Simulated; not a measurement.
Problem. Coherent X-ray form factor from a spherical all-electron density. Calculated with a radial shooting solver on a logarithmic mesh with Libxc functionals: scalar-relativistic Kohn-Sham, OLYP, spin-unpolarised, spherical densities, finite nucleus; Fermi nuclear charge, rms radius of each element as measured or else 0.836 A^(1/3) + 0.57 fm.

sin(theta)/lambda (1/angstrom),f0 (electrons)
0.05,76.803
0.1,76.216
0.15,75.258
0.2,73.956
0.25,72.347
0.3,70.473
0.4,66.127
0.5,61.319
0.6,56.420
0.8,47.407
1,40.216
1.25,33.574
1.5,28.529
2,20.926

The species is in the configuration that NIST lists as its ground one. Which atom or ion scatters so?

Solution. The nobelium ion No25+, [Xe] 4f14 5d9. Extrapolating in s^2 from the first two rows gives f0(0) = 77.0, near the electron count 77; among species with that count, the fall with angle is slower the higher Z, and the table is that of Z = 102; from so few rows the species is fixed only to a neighbour or two.

Timing: the calculation behind this needed 0.22 s of wall time on one thread (processor not recorded).
